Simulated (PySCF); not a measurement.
BBrF2. Atoms are numbered in the order given.

```xyz
4

B      0.0000     0.0000    -0.9415
F      0.0000    -1.1290    -1.6050
F      0.0000     1.1290    -1.6050
Br     0.0000     0.0000     0.9599
```

Geometry: PBE0-D3(BJ)/def2-SVP.

The numbers are results of M06-2X/def2-TZVPD (PySCF), not measurements.

Mulliken values depend strongly on the basis, most of all with diffuse functions as here. Atomic charges (e):

```
atom    IAO  meta-Löwdin  Mulliken
----  -----  -----------  --------
B1     0.67         0.65      0.79
F2    -0.32        -0.29     -0.26
F3    -0.32        -0.29     -0.26
Br4   -0.03        -0.07     -0.27
```
